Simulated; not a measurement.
All-electron atom: Am+ in [Rn] 5f7 7s1.

All-electron calculation, scalar-relativistic Kohn-Sham, LDA (Slater exchange, Perdew-Wang correlation), spin-unpolarised, spherical densities, point nucleus. Program: a radial shooting solver on a logarithmic mesh with Libxc functionals.

Energy parts (eV):
part                       energy
total                  -826552.50
kinetic                 987528.89
electron-nucleus      -2106606.52
Hartree                 305737.98
exchange-correlation    -13212.84

Orbitals (lengths in bohr, moments of r in powers of bohr; <r^-3> diverges for s and p1/2; r(max) is where P^2 peaks; r(90%) holds 90 % of the orbital's charge):
orbital  occ.  eigenvalue (eV)      <r^2>  r(90%)   <r^-3>    r(max)
1s          2        -125575.4  0.0002383  0.0242        -  0.007647
2s          2        -23776.30   0.003547  0.0854        -   0.04591
2p          6        -19510.19   0.003233  0.0840    54530   0.03963
3s          2        -6068.443    0.02274   0.207        -    0.1303
3p          6        -4894.527    0.02473   0.218    13390    0.1339
3d         10        -3930.238    0.02064   0.206     1444    0.1096
4s          2        -1578.204     0.1043   0.435        -    0.2895
4p          6        -1195.524     0.1229   0.475     3584    0.3112
4d         10        -829.3990     0.1335   0.503    354.3    0.3139
4f         14        -447.3575     0.1301   0.515    80.32    0.2706
5s          2        -359.6632     0.4370   0.882        -    0.5958
5p          6        -239.0619     0.5601    1.00    885.8    0.6642
5d         10        -117.5253     0.7721    1.20    72.06    0.7469
6s          2         -57.4843      2.142    1.97        -     1.262
6p          6         -29.4329      3.421    2.53    134.1     1.527
7s          1          -9.3313      15.13    5.30        -     3.228
5f          7          -9.0355      2.296    2.22    7.228    0.9582
6d          0          -6.9991      10.86    4.73    3.997     2.342
7p          0          -5.2152      27.94    7.21    13.04     4.404
6f          0          -1.0656      168.5    18.6  0.03058     9.638

The highest occupied level is 5f at -9.035 eV. The density falls to 0.001 e/bohr^3 at r = 4.52 bohr. Summed over all electrons, <r^2> = 72.50 bohr^2, which gives a Langevin (diamagnetic) susceptibility term of -57.4 x 10^-6 cm^3/mol. For comparison, the ionisation energy in NIST's Atomic Spectra Database is 11.7 eV (semi-empirical). In exact Kohn-Sham theory the highest level is minus the ionisation energy, but local and semilocal functionals leave it too shallow, through self-interaction and a potential that decays too fast; potentials with the right tail come closer.

Run on one thread of a shared host, so times are rough (Arm Neoverse V2): 0.2 s of CPU time, 0.2 s wall, 15 iterations on 2686 mesh points.

Beside tabulated values, note that spin-unpolarised runs miss the spin-polarisation part of the exchange energy of open shells, and scalar-relativistic runs lack spin-orbit coupling.
